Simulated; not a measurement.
Values are calculated unless marked as measured or tabulated.
Question: Db IV, configuration [Rn] 5f14 6d1.75 7d0.25 (fractional occupations, a model configuration). Level of theory: scalar-relativistic Kohn-Sham, LDA (Slater exchange, Perdew-Wang correlation), spin-polarised, spherical densities, point nucleus; open shells are filled with parallel spins first (spin-orbit coupling, left out, can overturn this in heavy ions) (a radial shooting solver on a logarithmic mesh with Libxc functionals). Some entries of the table are withheld. Estimate them.

| orbital | occ. | eigenvalue (hartree) | <r^2> (bohr^2) |
|---|---|---|---|
| 1s down | 1 | -5963.943 | 0.0001743 |
| 1s up | 1 | -5963.943 | 0.0001743 |
| 2s up | 1 | -1177.938 | 0.002560 |
| 2s down | 1 | -1177.936 | 0.002560 |
| 2p up | 3 | -919.5740 | 0.002516 |
| 2p down | 3 | -919.5726 | 0.002516 |
| 3s up | 1 | -310.2752 | 0.01653 |
| 3s down | 1 | -310.2747 | 0.01653 |
| 3p up | 3 | -240.7232 | 0.01902 |
| 3p down | 3 | -240.7226 | 0.01902 |
| 3d up | 5 | -193.3575 | 0.01607 |
| 3d down | 5 | -193.3566 | 0.01607 |
| 4s up | 1 | -85.82686 | 0.07442 |
| 4s down | 1 | -85.82568 | 0.07442 |
| 4p up | 3 | -63.29580 | 0.09139 |
| 4p down | 3 | -63.29464 | 0.09138 |
| 4d up | 5 | -45.25687 | 0.09854 |
| 4d down | 5 | -45.25554 | 0.09854 |
| 4f up | 7 | -27.60183 | 0.09112 |
| 4f down | 7 | -27.60060 | 0.09112 |
| 5s up | 1 | -21.41537 | 0.2953 |
| 5s down | 1 | -21.41282 | 0.2953 |
| 5p up | 3 | -14.06135 | 0.3898 |
| 5p down | 3 | -14.05902 | 0.3898 |
| 5d up | 5 | -7.71524 | 0.5167 |
| 5d down | 5 | -7.71254 | 0.5164 |
| 6s up | 1 | -4.17777 | 1.365 |
| 6s down | 1 | -4.16196 | 1.357 |
| 6p up | 3 | -2.42180 | (1) |
| 6p down | 3 | -2.39174 | (2) |
| 5f up | 7 | (3) | 0.9593 |
| 5f down | 7 | (4) | 0.9486 |
| 6d up | 1.75 | -1.08044 | 4.721 |
| 6d down | 0 | -1.03481 | 4.720 |
| 7d up | 0.25 | (5) | 26.21 |
| 7d down | 0 | (6) | 27.58 |

Answer: 
(1) 6p up <r^2> (bohr^2): 2.191
(2) 6p down <r^2> (bohr^2): 2.169
(3) 5f up eigenvalue (hartree): -1.92740
(4) 5f down eigenvalue (hartree): -1.91860
(5) 7d up eigenvalue (hartree): -0.45741
(6) 7d down eigenvalue (hartree): -0.43664

Cost: the calculation behind this took 0.55 s on one thread (processor not recorded).
